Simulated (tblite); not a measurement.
Question: Write Cartesian coordinates for InChI=1S/C5H2F3/c1-2-3-4(6)5(7)8/h1H2 as optimised with GFN2-xTB. (Doublet state.)

Answer: 
```
atom  x, y, z in Å
C1    -2.631    0.163    0.574
C2    -1.338   -0.081    0.382
C3    -0.129   -0.272    0.210
C4     1.198   -0.558    0.004
F5     1.537   -1.823   -0.333
C6     2.207    0.345    0.111
F7     2.009    1.615    0.436
F8     3.489    0.088   -0.085
H9    -3.360   -0.619    0.464
H10   -2.972    1.147    0.842
```

Any rigid rotation of these coordinates is as good. Atoms count from 1 in this order. C4 (carbon bonded to 2 C and F) is planar (angles 124.6°, 118.3° and 117.1°, sum 360.0°, 0.00 Å off the plane of its three neighbours). The 8 heavy atoms lie in one plane (0.001 Å rms). C1 (carbon bonded to C and 2 H) is planar (angles 120.8°, 120.7° and 118.4°, sum 360.0°, 0.00 Å off the plane of its three neighbours). The C–F distances run from 1.322 Å (C6–F8, drawn single) to 1.352 Å (C4–F5, drawn single), a spread of 0.030 Å.

Bonds between heavy atoms (Å): C1–C2 1.330, C2≡C3 1.236, C3–C4 1.373, C4–F5 1.352, C4=C6 1.358, C6–F7 1.326, C6–F8 1.322.

The geometry is computed with GFN2-xTB (gas phase). This method treats the open shell by occupation alone, without spin polarisation.

Point group: Cs (tolerance 0.08 Å). Its GFN2-xTB frequencies are all real (lowest 73 cm⁻¹).

Wall times with 10 atoms in the input: GFN2-xTB geometry optimisation, 0.12 s; GFN2-xTB harmonic vibrations run, 0.17 s. They ran on one thread of Arm Neoverse V2. Each time covers all that its run computed. The hosts were shared, so the times are rough.
